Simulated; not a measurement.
Consider the isomerisation: `[AlH2][O]C[SeH]` → `C[O][AlH][SeH]`.

Isolated molecules relaxed with PBE0-D4/def2-TZVP; ΔE leaves out vibrations. CCSD(T)/CBS adds triple-zeta CCSD(T) − MP2 to the extrapolated MP2 energy (def2 sets, frozen cores). DFT in def2-TZVPP. B3LYP here is the variant with VWN-RPA as its local correlation; programs differ in this. For Se outer-core shells are correlated without core-valence functions, which leaves a few kJ/mol of doubt a bond. Scalar relativity is left out up to krypton. One conformer a species, not always the lowest. Close contacts that the SMILES don't draw, and that count in the energies: Se···Al 2.66 Å in `[AlH2][O]C[SeH]`.

`[AlH2][O]C[SeH]`:

Cartesian coordinates in Å:
```
Al -0.155 0.414 -1.381
O 0.033 -1.101 -0.481
C 0.441 -0.829 0.775
Se 0.068 1.150 1.170
H 1.158 0.982 -2.068
H -1.613 0.731 -1.909
H -0.091 -1.385 1.552
H 1.525 -0.893 0.937
H -1.366 0.931 1.404
```

`C[O][AlH][SeH]`:

Cartesian coordinates in Å:
```
C -0.252 -0.554 1.301
O -0.789 0.368 0.403
Al -0.443 0.981 -1.121
Se 1.414 0.248 -2.303
H -0.964 -1.366 1.478
H 0.685 -0.998 0.940
H -0.046 -0.068 2.260
H -1.400 2.064 -1.736
H 1.796 -0.674 -1.223
```

**Question.** Is it downhill or uphill in electronic energy at CCSD(T)/CBS, and by how much? (Best estimate.)

**Answer.** The program gave: Downhill: ΔE = -143.0 kJ/mol.

**Question.** What do these levels give: PBE-D4, r2SCAN-D4, B3LYP-D4, ωB97M-V, PBE, PBE0, HF/def2-TZVPP, CCSD(T)/def2-TZVPP, SCS-MP2/def2-QZVPP, HF/CBS(def2), MP2/CBS(def2), CCSD/CBS(def2)? (Best estimate.)

**Answer.** The calculation gave: PBE-D4 -126.4, r2SCAN-D4 -135.3, B3LYP-D4 -141.6, ωB97M-V -141.4, PBE -129.6, PBE0 -137.7, HF/def2-TZVPP -168.1, CCSD(T)/def2-TZVPP -140.6, SCS-MP2/def2-QZVPP -145.7, HF/CBS(def2) -168.2, MP2/CBS(def2) -145.5, CCSD/CBS(def2) -149.1 kJ/mol.

Largest T1 diagnostic among the species: 0.011.

In def2-TZVPP, CCSD(T) changes the Hartree–Fock value by +27.6 kJ/mol (the triples alone add +6.1 kJ/mol) and MP2 changes it by +25.0 kJ/mol. From PBE to PBE0 (25 % exact exchange), in def2-TZVPP and without D4, ΔE moves by −8.1 kJ/mol.

Wall-clock times of runs on species here (9 atoms): PBE-D4/def2-TZVPP single point (2 runs), 1.9 to 2.2 s each; r2SCAN-D4/def2-TZVPP single point (2 runs), 3.9 s each; B97M-V/def2-TZVPP single point, 7.5 s; wB97M-V/def2-TZVPP single point (2 runs), 8.5 to 10 s each; PBE0-D4/def2-TZVP relaxation (2 runs), 18 to 31 s each; PBE0-D4/def2-TZVP vibrational analysis, 2 min. They ran on 4 threads of Arm Neoverse V2 or Intel Xeon Platinum 8259CL. The hosts were shared, and the program was a development build.
